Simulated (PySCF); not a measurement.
**Peak assignment**

Geometry:
```tsv
atom	x (Å)	y (Å)	z (Å)
C1	-2.849	0.603	-1.380
C2	-1.800	0.253	-0.640
C3	-1.071	1.173	0.197
C4	0.034	0.900	0.902
N5	0.765	-0.290	0.901
Si6	1.127	-0.922	2.488
Si7	1.289	-1.024	-0.588
P8	0.959	0.470	-2.215
H9	-3.388	-0.111	-1.979
H10	-3.197	1.622	-1.417
H11	-1.474	-0.779	-0.621
H12	-1.488	2.167	0.287
H13	0.425	1.656	1.577
H14	1.818	0.128	3.239
H15	-0.133	-1.270	3.147
H16	1.967	-2.091	2.270
H17	2.699	-1.386	-0.395
H18	0.536	-2.250	-0.889
H19	1.817	-0.166	-3.094
H20	1.961	1.329	-1.792
```

Calculated, not measured (PySCF): GFN2-xTB structure, GIAO PBE0/pcSseg-1 shieldings. No relativistic terms, single conformer, in vacuum, fast rotation and ring inversion assumed for equivalent nuclei.

References, each an isolated molecule treated in the same way: TMS for 13C (186.93 ppm), 1H (31.72 ppm).

Task: Assign these signals to the numbered atoms. 13C{1H} NMR (computed): δ 142.8 (CH), 142.0 (CH), 130.1 (CH), 122.2 (CH2).

Result: 
142.8 → C2, alkene CH: as expected for a trigonal carbon in a double bond
142.0 → C4, alkene carbon bearing nitrogen: an sp2 carbon further deshielded by the attached heteroatom
130.1 → C3, β carbon of an enol-ether or enamine type C=C
122.2 → C1, terminal =CH2 carbon: an sp2 carbon of a C=C bond

C2 and C4 lie closer than the usual error of such a calculation, so a measured spectrum could show them in the other order.

Task: Assign these signals to the numbered atoms. 1H NMR (500 MHz, computed): δ 6.79 (m, 1H), 5.88 (m, 1H), 5.83 (m, 1H), 5.48 (m, 2H), 5.47 (m, 1H), 5.46 (m, 1H), 4.70 (s, 3H), 0.92 (m, 2H).

Result: 
| δ (ppm) | atoms | environment | reason |
| --- | --- | --- | --- |
| 6.79 | H11 | hydrogen on an alkene CH | olefinic region |
| 5.88 | H13 | hydrogen on an alkene carbon bearing nitrogen | olefinic region |
| 5.83 | H12 | hydrogen on a β carbon of an enol-ether or enamine type C=C | a vinylic proton, deshielded by the sp2 carbon and the C=C anisotropy |
| 5.48 | H17/H18 | hydrogen on a silicon bonded to N, P | – |
| 5.47 | H9 | hydrogen on a terminal =CH2 carbon | a vinylic proton, deshielded by the sp2 carbon and the C=C anisotropy |
| 5.46 | H10 | hydrogen on a terminal =CH2 carbon | – |
| 4.70 | H14/H15/H16 | hydrogen on a silicon bonded to N | – |
| 0.92 | H19/H20 | hydrogen on a phosphorus bonded to Si | – |

H13 and H12; H17/H18 and H9; H9 and H10 lie closer than the usual error of such a calculation, so a measured spectrum could show them in the other order.

Splittings by 31P in the carbon and heteronuclear signals aren't shown, as no couplings were computed. Shifts are as computed. Against solution values, carbons near 30 ppm lie about +3 ppm off and those near 130 ppm about +5 ppm. Of 1309 compounds with measured shifts, 239 miss one by over three times the rms of a fit or turn the order of signals round; such compounds aren't used in these exercises. No couplings were computed; multiplicities are counted from neighbouring protons, with m where these are inequivalent, close in shift, in a saturated or five-membered ring or joined by F or P, and br s for small geminal =CH2 splittings.

Cost: the PBE0/pcSseg-1 NMR shielding run behind this (20 atoms in its input) needed 83 s on one thread of Arm Neoverse N1, with a peak memory of 1 GiB. The host was shared, so the time is rough.
